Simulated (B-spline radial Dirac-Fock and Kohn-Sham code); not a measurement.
## Form factor and incoherent scattering function of Pa⁷⁴⁺

System: protactinium as Pa⁷⁴⁺, configuration [Ne] 3s2 3p5.

The run's input, task.json:

```json
{"items": [{
  "Z": 91,
  "q": 74,
  "cfg": [[1, 0, 2], [2, 0, 2], [2, 1, 6], [3, 0, 2], [3, 1, 5]],
  "A": 231,
  "rrms": 5.6995,
  "do": ["scatter"],
  "s": [0.0, 0.05, 0.1, 0.15, 0.2, 0.25, 0.3, 0.35, 0.4, 0.45, 0.5, 0.6, 0.7, 0.8, 0.9, 1.0, 1.1, 1.2, 1.4, 1.6, 1.8, 2.0, 2.5, 3.0, 3.5, 4.0, 5.0, 6.0],
  "pz": [0, 0.1, 0.14, 0.19, 0.27, 0.37, 0.51, 0.71, 0.98, 1.4, 1.9, 2.6, 3.6, 5.0, 7.0, 9.7, 13.0, 19.0, 26.0, 36.0, 49.0],
  "hv_scatter": [2000, 5000, 8047.8, 17479.3, 20000, 100000, 200000, 1000000]
}]}
```

Command: `python xray_run.py task.json out`

These are calculated numbers from an atomic code on a B-spline grid; the model is relativistic Hartree-Fock (Dirac-Fock) wave functions, averaged over the configuration. f₀ is the Fourier transform of the spherical electron density, S the Waller-Hartree incoherent function, and s = sin θ/λ.

| s (Å⁻¹) | f₀ | S |
| --- | --- | --- |
| 0 | 17.000 | 0.000 |
| 0.05 | 16.996 | 0.004 |
| 0.1 | 16.986 | 0.016 |
| 0.15 | 16.968 | 0.037 |
| 0.2 | 16.944 | 0.065 |
| 0.25 | 16.912 | 0.101 |
| 0.3 | 16.874 | 0.145 |
| 0.35 | 16.829 | 0.197 |
| 0.4 | 16.777 | 0.256 |
| 0.45 | 16.719 | 0.323 |
| 0.5 | 16.654 | 0.397 |
| 0.6 | 16.506 | 0.564 |
| 0.7 | 16.333 | 0.757 |
| 0.8 | 16.138 | 0.973 |
| 0.9 | 15.922 | 1.210 |
| 1 | 15.685 | 1.464 |
| 1.1 | 15.431 | 1.734 |
| 1.2 | 15.161 | 2.016 |
| 1.4 | 14.580 | 2.607 |
| 1.6 | 13.958 | 3.219 |
| 1.8 | 13.311 | 3.834 |
| 2 | 12.652 | 4.439 |
| 2.5 | 11.043 | 5.850 |
| 3 | 9.604 | 7.068 |
| 3.5 | 8.412 | 8.092 |
| 4 | 7.477 | 8.949 |
| 5 | 6.206 | 10.297 |
| 6 | 5.368 | 11.339 |

f₀ starts at the number of electrons, 17, and has fallen to half at s ≈ 3.46 Å⁻¹. The sum of ⟨r²⟩ over the electrons is 0.1908 bohr².
